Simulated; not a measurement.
Successive ionisation energies (eV) of one element, from differences of total energies of ions in their ground configurations, starting at charge 0: 11.867, 19.875, 28.131, 41.034, 50.888. All-electron calculation, scalar-relativistic Kohn-Sham, r2SCAN, spin-polarised, spherical densities, finite nucleus; open shells are filled with parallel spins first (spin-orbit coupling, left out, can overturn this in heavy ions); meta-GGA in the generalised Kohn-Sham scheme; Fermi nuclear charge, rms radius 5.6915 fm. Program: a radial shooting solver on a logarithmic mesh with Libxc functionals. Which element is it?

Answer. Radon (Z = 86). The first species listed is Rn in [Rn], the last Rn4+ in [Hg] 6p2.

Run times: 6 timed runs behind this needed 0.29 to 4.1 s of wall time each (median 0.29 s), on one thread (processor not recorded).
